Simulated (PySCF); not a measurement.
Geometries of 3 isomers of C3H8GeSi, from PBE0-D3(BJ)/def2-SVP geometry optimisation, gas phase in PySCF. One conformer each, no zero-point energy, no frequencies.

**Question.** Which isomer lies lowest at this level?
A.
```xyz
13
angstrom
C      2.623    0.634    0.038
Ge     1.362   -0.169    1.285
C     -0.363   -0.238    0.468
C     -1.459   -0.278   -0.077
Si    -3.102   -0.335   -0.884
H      3.624    0.686    0.491
H      2.298    1.651   -0.226
H      2.679    0.033   -0.880
H      1.769   -1.610    1.639
H      1.237    0.663    2.573
H     -4.117   -0.858    0.076
H     -3.497    1.037   -1.319
H     -3.045   -1.230   -2.078
```
B.
```xyz
13
angstrom
C      2.934    0.757   -0.236
C      1.705    0.069    0.114
C      0.671   -0.506    0.411
Si    -0.907   -1.321    0.827
Ge    -2.710   -0.006   -0.010
H      3.477    1.077    0.667
H      2.725    1.653   -0.841
H      3.601    0.102   -0.818
H     -0.953   -2.689    0.226
H     -1.037   -1.457    2.310
H     -4.067   -0.656    0.326
H     -2.679    1.400    0.617
H     -2.609    0.142   -1.539
```
C.
```xyz
13
angstrom
C      2.929   -0.828    0.117
C      1.684   -0.107   -0.081
C      0.644    0.507   -0.246
Ge    -1.017    1.382   -0.511
Si    -2.727   -0.272   -0.413
H      3.738   -0.394   -0.492
H      2.823   -1.886   -0.170
H      3.243   -0.792    1.172
H     -0.997    2.082   -1.884
H     -1.197    2.455    0.578
H     -4.073    0.345   -0.627
H     -2.490   -1.298   -1.472
H     -2.703   -0.937    0.925
```

**Answer.** B. That is `CC#C[SiH2][GeH3]`, 3.8 kcal/mol below the next.

| SMILES | atoms numbered as above | E (Eh) | relative (kcal/mol) | relative (kJ/mol) | dipole (D) |
| --- | --- | --- | --- | --- | --- |
| CC#C[SiH2][GeH3] | [CH3:1][C:2]#[C:3][SiH2:4][GeH3:5] | -2484.60897 | 0.0 | 0.0 | 1.71 |
| [CH3][GeH2][C]#C[SiH3] | [CH3:1][GeH2:2][C:3]#[C:4][SiH3:5] | -2484.60294 | 3.8 | 15.8 | 1.18 |
| CC#[C][GeH2][SiH3] | [CH3:1][C:2]#[C:3][GeH2:4][SiH3:5] | -2484.60095 | 5.0 | 21.1 | 1.15 |

As drawn, the lowest has an Si–C bond, which the highest lacks.

Run times: 3 timed runs behind this (PBE0-D3(BJ)/def2-SVP geometry optimisation; inputs of 13 atoms) needed 28 to 77 s of wall time each, on one thread of Arm Neoverse V1. The hosts were shared with other jobs.
